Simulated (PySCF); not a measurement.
B(H)2(Cl)(HNMe2) (C2H9BClN), SMILES BCl.CNC (of its parts, which are bonded in the computed structure), neutral, multiplicity 1. Atoms are numbered in the order given.

```xyz
14

B     -0.4755    -1.0935     0.0000
H     -0.5327    -1.7443    -1.0254
H     -0.5327    -1.7443     1.0254
Cl    -1.7046     0.3213     0.0000
C      1.2969     0.3622     1.2291
N      1.0190    -0.4173     0.0000
C      1.2969     0.3622    -1.2291
H      2.3168     0.7746     1.2075
H      0.5588     1.1713     1.2899
H      1.1694    -0.2939     2.0988
H      1.6359    -1.2342     0.0000
H      2.3168     0.7746    -1.2075
H      0.5588     1.1713    -1.2899
H      1.1694    -0.2939    -2.0988
```
Charge 0, spin multiplicity 1.

Coordinates come from a B3LYP-D3(BJ)/def2-SVP optimisation. The structure was generated by enumeration; whether it is a known compound was not checked.

Calculation: PySCF with B3LYP/def2-TZVP.

ESP charges are fitted to the potential on shells at 1.4 to 2.0 van der Waals radii. Atomic charges (e):

| atom | IAO | meta-Löwdin | Löwdin | ESP fit | Mulliken |
|---|---|---|---|---|---|
| B1 | -0.16 | -0.19 | -1.01 | 0.00 | (withheld) |
| H2 | -0.03 | -0.03 | 0.04 | -0.10 | -0.06 |
| H3 | -0.03 | -0.03 | 0.04 | -0.10 | -0.06 |
| Cl4 | -0.26 | -0.27 | 0.30 | -0.28 | (withheld) |
| C5 | -0.30 | -0.23 | -0.27 | -0.41 | -0.26 |
| N6 | -0.15 | -0.06 | 0.19 | 0.11 | (withheld) |
| C7 | -0.30 | -0.23 | -0.27 | -0.41 | -0.26 |
| H8 | 0.14 | 0.11 | 0.11 | 0.14 | 0.12 |
| H9 | 0.17 | 0.14 | 0.13 | 0.17 | 0.16 |
| H10 | 0.17 | 0.13 | 0.13 | 0.16 | 0.15 |
| H11 | 0.29 | 0.25 | 0.22 | 0.25 | 0.22 |
| H12 | 0.14 | 0.11 | 0.11 | 0.14 | 0.12 |
| H13 | 0.17 | 0.14 | 0.13 | 0.17 | 0.16 |
| H14 | 0.17 | 0.13 | 0.13 | 0.16 | 0.15 |

**Question.** Some entries are withheld; supply them. (An estimate is asked for; the answer gives what the named calculation found.)

**Answer.** 
- B1, Mulliken: 0.01
- Cl4, Mulliken: -0.32
- N6, Mulliken: -0.11

Computed Mayer and Wiberg (Löwdin basis) orders of the bonds:
| bond | Mayer | Wiberg |
|---|---|---|
| B1–H2 | 0.98 | 0.91 |
| B1–H3 | 0.98 | 0.91 |
| B1–Cl4 | 1.01 | 1.80 |
| B1–N6 | 0.70 | 1.00 |
| C5–N6 | 0.92 | 1.20 |
| N6–C7 | 0.92 | 1.20 |
| C5–H8 | 0.96 | 0.92 |
| C5–H9 | 0.96 | 0.91 |
| C5–H10 | 0.96 | 0.91 |
| N6–H11 | 0.91 | 0.79 |
| C7–H12 | 0.96 | 0.92 |
| C7–H13 | 0.96 | 0.91 |
| C7–H14 | 0.96 | 0.91 |
